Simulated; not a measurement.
Two isomers of C2H8OSSi: A = `CSC(O)[SiH3]`, B = `C[SiH](O)CS`.

Computed with an electronic-structure code on PBE0-D4/def2-TZVP structures; ΔE is electronic, products minus reactants. CBS: MP2 limit from def2 TZ/QZ plus the TZ coupled-cluster correction, frozen cores. DFT in def2-TZVPP. Each species was taken in one conformer, which may not be the lowest.

Question: Which isomer does CCSD(T)/CBS put lower? Give the gap. (An estimate is asked.)

Answer: The calculation gave: B, by 59.6 kcal/mol.

Question: Give E(B) − E(A) in kcal/mol with PBE0-D4, CCSD(T)/def2-TZVPP, PBE-D4, r2SCAN-D4, B2PLYP, CCSD/def2-TZVPP, ωB97M-V. (Estimate.)

Answer: The calculation gave: PBE0-D4 -57.4, CCSD(T)/def2-TZVPP -59.2, PBE-D4 -55.0, r2SCAN-D4 -59.0, B2PLYP -58.9, CCSD/def2-TZVPP -59.9, ωB97M-V -59.3. None reverses the order clearly.

Largest T1 diagnostic: 0.012.

From PBE to PBE0 (25 % exact exchange), in def2-TZVPP and without D4, E(B) − E(A) moves by −2.5 kcal/mol.

Wall times of runs on species here (13 atoms): PBE-D4/def2-TZVPP single point (2 runs), 2.6 to 2.8 s each; CCSD(T)/def2-TZVPP single point (2 runs), 3.7 to 3.8 min each. They ran on 4 threads of Arm Neoverse V2. The hosts were shared, and the program was a development build.
